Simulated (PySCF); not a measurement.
## Electron correlation in U⁸¹⁺ (uranium, charge +81)

[Ne] 3s1, 2S determinant. Calculation: PySCF 2.14, in an uncontracted even-tempered set (16 s from 30 bohr⁻², ratio 2.5; 10 p from 38 bohr⁻², ratio 2.5; 4 d from 140 bohr⁻², ratio 2.7; 4 f from 210 bohr⁻², ratio 2.7); no relativity, point nucleus. Frozen: 1s2; 9 electrons correlated; the 17 highest virtual orbitals of each spin left out.

```json
{"level": "CCSD", "correlation energy (mhartree)": "-321.86"}
{"level": "(T)", "correlation energy (mhartree)": "-0.03"}
{"level": "CCSD(T)", "correlation energy (mhartree)": "-321.89"}
```

Diagnostics: T1 = 2.2e-05, D1 = 0.0001, largest double amplitude 0.001.

A non-relativistic calculation at this Z misses sizeable relativistic shifts.

Cost of the coupled-cluster step: roughly 8 core-seconds, for 9 correlated electrons.

At this charge a non-relativistic calculation is a model, useful for the Z dependence of the correlation energy.
